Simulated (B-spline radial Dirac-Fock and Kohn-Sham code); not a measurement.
# Core and valence levels of Am³⁰⁺

System: the Am³⁰⁺ ion in the configuration [Kr] 4d10 4f14 5s2 5p3; nuclear rms radius 5.9048 fm (A = 243).

Input file task.json (cfg lists n, l and occupation; rrms is the nuclear radius in fm):

```json
{"items": [{
  "Z": 95,
  "q": 30,
  "cfg": [[1, 0, 2], [2, 0, 2], [2, 1, 6], [3, 0, 2], [3, 1, 6], [3, 2, 10], [4, 0, 2], [4, 1, 6], [4, 2, 10], [4, 3, 14], [5, 0, 2], [5, 1, 3]],
  "A": 243,
  "rrms": 5.9048,
  "do": ["binding"]
}]}
```

Run with: `python xray_run.py task.json out`

Level of theory: multi-electron Dirac-Fock with separately optimised hole states, Breit and Lamb-shift corrections added in first order; a radial atomic solver. The model has no electron correlation. Energies are counted from the vacuum level. Not every subshell is listed.

All terms are in eV, carry their sign (relaxation lowers the binding energy) and add up to the binding energy; ⟨r⟩ is the mean radius of the orbital in the initial state.

```
  subshell  −ε (Koopmans)  relaxation    Gaunt  retardation  self-energy  vacuum polarisation  binding energy  ⟨r⟩ (bohr)
    K (1s)       126785.6      -91.48  -594.87        57.71      -389.40               101.90        125869.4       0.013
   L1 (2s)        24868.5      -49.00   -73.87         5.84       -65.12                16.51         24702.8       0.054
L2 (2p1/2)        24014.2      -55.41  -123.97        11.51        -6.80                 2.18         23841.7       0.043
L3 (2p3/2)        19512.5      -48.37   -77.31        18.71        -6.05                -0.48         19399.0       0.054
   M1 (3s)         7056.5      -22.59   -15.26         1.27       -15.35                 3.89          7008.5       0.140
M2 (3p1/2)         6668.1      -24.70   -25.30         1.95        -2.00                 0.57          6618.6       0.131
M3 (3p3/2)         5609.0      -20.78   -15.41         3.91        -1.64                -0.15          5574.9       0.150
M4 (3d3/2)         5003.4      -24.31   -11.59         1.20         0.93                -0.17          4969.5       0.129
M5 (3d5/2)         4793.7      -23.19    -8.31         1.30         0.41                -0.16          4763.8       0.135
   N1 (4s)         2477.1       -5.72    -4.01         0.37        -4.19                 1.07          2464.6       0.302
N3 (4p3/2)         2009.5       -4.57    -3.74         1.04        -0.39                -0.05          2001.8       0.334
N4 (4d3/2)         1725.7       -4.94    -2.40         0.25         0.28                -0.06          1718.8       0.328
N5 (4d5/2)         1672.3       -4.54    -1.59         0.28         0.15                -0.05          1666.5       0.338
N6 (4f5/2)         1301.4       -5.40    -0.49        -0.01         0.25                -0.04          1295.7       0.321
N7 (4f7/2)         1287.0       -5.17    -0.11         0.00         0.20                -0.04          1281.9       0.326
   O1 (5s)         1124.0       -0.63    -1.29         0.13        -1.29                 0.33          1121.2       0.587
 O2,3 (5p)          990.5       -0.51    -1.44         0.28        -0.12                 0.00           988.7       0.651
```

For the deepest level, K (1s), the Breit terms make up -0.427 % of the binding energy, QED -0.228 % and orbital relaxation -0.073 %.

Spin-orbit splittings: 2p 4442.7 eV, 3p 1043.7 eV, 3d 205.7 eV, 4d 52.30 eV, 4f 13.79 eV.

Going to the tabulated ground configuration of the next ion removes an electron from O2,3 (5p), computed at 988.7 eV. NIST lists 980 ± 50 eV as the ionisation energy of this species (theoretical), -8.66 eV from the computed value, within the stated uncertainty.
